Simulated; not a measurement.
Correlation energies from several functionals, in hartree. Species: Li+ [He]; Mn [Ar] 3d5 4s2; Og [Rn] 5f14 6d10 7s2 7p6. Calculated with a radial shooting solver on a logarithmic mesh with Libxc functionals: non-relativistic Kohn-Sham, LDA (Slater exchange, Perdew-Wang correlation), spin-polarised, spherical densities, point nucleus. Every spin shell is full or empty, so the densities are truly spherical. Functionals are evaluated on that one density, not self-consistently.

| functional | Li+ | Mn | Og |
|---|---|---|---|
| PW92 | -0.13364 | -2.0528 | -12.886 |
| Wigner | -0.10126 | -1.2148 | -6.4051 |
| PBEsol | -0.055998 | -1.2048 | -8.7228 |
| P86 | -0.044726 | -1.1910 | -8.7833 |
| PW91 | -0.049967 | -1.1370 | -8.3890 |
| AM05 | -0.11639 | -1.8798 | -12.236 |
| OP (B88) | -0.060317 | -1.0375 | -6.4985 |
| revTPSS | -0.048015 | -1.0682 | -7.9058 |
| SCAN | -0.040184 | -1.0591 | -7.9100 |
| r2SCAN | -0.040184 | -1.0672 | -7.9142 |
| B95 | -0.049754 | -1.2338 | -9.8551 |
| Tao-Mo | -0.030669 | -0.98199 | -7.7208 |

Cost: 3 timed runs behind this needed 0.11 to 0.52 s of wall time each, on one thread (processor not recorded).
